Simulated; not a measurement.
Results of a calculation; reference values are marked as such.
Cn II, 111 electrons, occupied as [Rn] 5f14 6d10 7p1 (not the ground configuration). Code: a radial shooting solver on a logarithmic mesh with Libxc functionals. Model: non-relativistic Kohn-Sham, PBE, spin-polarised, spherical densities, point nucleus; open shells are filled with parallel spins first (spin-orbit coupling, left out, can overturn this in heavy ions); relativity is left out, which matters for an element this heavy.

Unscreened Slater integrals over Kohn-Sham orbitals (hartree). They are taken over the spin-up orbitals.

\begin{tabular}{lr}
integral & value \\ \hline
F0(7p,7p) & 0.23725 \\
F2(7p,7p) & 0.12958 \\
F0(7p,6d) & 0.29361 \\
F2(7p,6d) & 0.087026 \\
G1(7p,6d) & 0.031943 \\
G3(7p,6d) & 0.026808 \\
F0(7p,6p) & 0.30018 \\
F2(7p,6p) & 0.064220 \\
G0(7p,6p) & 0.0093766 \\
G2(7p,6p) & 0.013050 \\
F0(7p,6s) & 0.30183 \\
G1(7p,6s) & 0.013933 \\
F0(6d,6d) & 0.55009 \\
F2(6d,6d) & 0.29264 \\
F4(6d,6d) & 0.19633 \\
F0(6d,6p) & 0.61410 \\
F2(6d,6p) & 0.31658 \\
G1(6d,6p) & 0.38372 \\
G3(6d,6p) & 0.24095 \\
F0(6d,6s) & 0.63047 \\
G2(6d,6s) & 0.27635 \\
F0(6p,6p) & 0.71165 \\
F2(6p,6p) & 0.39116 \\
F0(6p,6s) & 0.73949 \\
G1(6p,6s) & 0.51532 \\
F0(6s,6s) & 0.77181 \\
\end{tabular}

Derived for the open shells (J is the average intra-shell exchange parameter used in DFT+U). 7p: J = F2/5 = 0.02592 hartree.

Time and hardware: the run behind this took 0.37 s of wall time on one thread (processor not recorded).
